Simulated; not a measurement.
```yaml
crystal:
  periodic: [false, false, false]
  atoms:
    - {symbol: Sr, position_ang: [-0.134531, 0.156466, 1.503121]}
    - {symbol: Sr, position_ang: [1.536091, -1.589520, -0.948605]}
    - {symbol: Sr, position_ang: [-1.316067, 1.333919, -1.508192]}
    - {symbol: S, position_ang: [1.865237, -1.894735, 1.797694]}
    - {symbol: S, position_ang: [-2.117360, 2.187397, 1.016322]}
    - {symbol: S, position_ang: [1.419901, 1.204236, -0.945822]}
    - {symbol: S, position_ang: [-1.253271, -1.397762, -0.914519]}
basis:
  gaussian: {orbitals: def2-TZVPD, initial_orbitals: start.molden}
total_charge: -1
magnetization: {spin_polarized: true, initial_magnetization: 1}
hamiltonian: {xc: {name: wB97M-V}}
scf: {omitted_lower_state_checks: [starts]}
output: {orbitals: {seedname: orbitals}}
```

The file start.molden holds the orbitals of an earlier run on this structure, at another level or in another basis.

```sh
$ dft run in.yaml --threads 4 --pin off --events-out ev --progress --plain --max-ram 4787MiB
```

Question: Does this run fit into the memory that it is given?

Answer: No. It has 283 basis functions, and the program plans for 6 GiB where 5 GiB are given.

Cost: the wB97M-V/def2-TZVPD single point behind this (7 atoms in its input) lasted 3.3 s of wall time on 4 threads of AMD EPYC 7B13. The host was shared, so the time is rough. The program was a development build.
